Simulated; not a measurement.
`[CH3][Ge]([F])([F])[Cl]` + H₂O → `[CH3][Ge]([OH])([F])[F]` + HCl at 400 K and 1 bar (formal hydrolysis of a Ge–Cl bond).

Isolated molecules relaxed with PBE0-D4/def2-TZVP; ΔE leaves out vibrations. CCSD(T)/CBS is the MP2 limit (def2-TZVPP, def2-QZVPP) plus CCSD(T) − MP2 in def2-TZVPP, frozen cores. This one scheme is used for every species. For Ge outer-core shells are correlated without core-valence functions, which leaves a few kJ/mol of doubt a bond. Scalar relativity is left out up to krypton. Each species was taken in one conformer, which may not be the lowest.

```tsv
species	CCSD(T)/CBS energy (Eh)	H − E (kJ/mol)	S (J/(mol·K))
`[CH3][Ge]([F])([F])[Cl]`	-2775.47323	145.5	389.2
H₂O	-76.37941	69.8	198.6
`[CH3][Ge]([OH])([F])[F]`	-2391.46120	179.4	391.4
HCl	-460.38127	29.6	195.4
```

H − E and S are ideal-gas, rigid-rotor, harmonic terms from PBE0-D4/def2-TZVP, for one conformer and one mirror image of each species. 1 Eh = 2625.50 kJ/mol, R = 8.31446 J/(mol·K).

Q: By hand: ΔE, ΔH, ΔS and ΔG.

A: ΔE = (-2391.46120) + (-460.38127) − (-2775.47323) − (-76.37941) = 0.01017 Eh = 26.7 kJ/mol. Δ(H − E) = 179.4 + 29.6 − 145.5 − 69.8 = -6.3, so ΔH = 20.4 kJ/mol. ΔS = 391.4 + 195.4 − 389.2 − 198.6 = -1.0 J/(mol·K). ΔG = 20.4 − 400 × (-1.0)/1000 = 20.8 kJ/mol.

Q: By hand: the equilibrium constant, and the temperature at which ΔG would vanish if ΔH and ΔS stayed fixed.

A: log₁₀ K = −ΔG/(RT ln 10) = -2.7. ΔH and −TΔS have one sign here, so there is no such temperature.

The number of gas molecules stays the same, so ΔS is small and ΔH decides. A doubt of 5 kJ/mol in ΔE shifts log₁₀ K by 0.7 here. Other conformers and mirror images would add mixing entropy, several J/(mol·K) or more a flexible species. These are equilibria of isolated gas molecules and say nothing of rates. Largest T1 diagnostic: 0.012 (customary marks: 0.02 for closed shells, 0.045 for open ones).

ΔS is within the doubt of such terms, so its sign, and with it that verdict, could turn.

Wall times of runs on species here (2 to 9 atoms): CCSD(T)/def2-QZVPP single point (2 runs), 0.95 to 1.4 s each on 2 threads; PBE0-D4/def2-TZVPP single point (4 runs), 0.2 to 7.5 s each on 2 to 4 threads; PBE0-D4/def2-TZVP relaxation (4 runs), 0.65 to 44 s each on 2 to 4 threads; MP2/def2-QZVPP single point (2 runs), 16 to 20 s each on 4 threads; PBE0-D4/def2-TZVP vibrational analysis (4 runs), 0.8 s to 2.1 min each on 2 to 4 threads; CCSD(T)/def2-TZVPP single point (4 runs), 0.25 s to 3.2 min each on 2 to 4 threads. The processor wasn't recorded. The program was a development build.
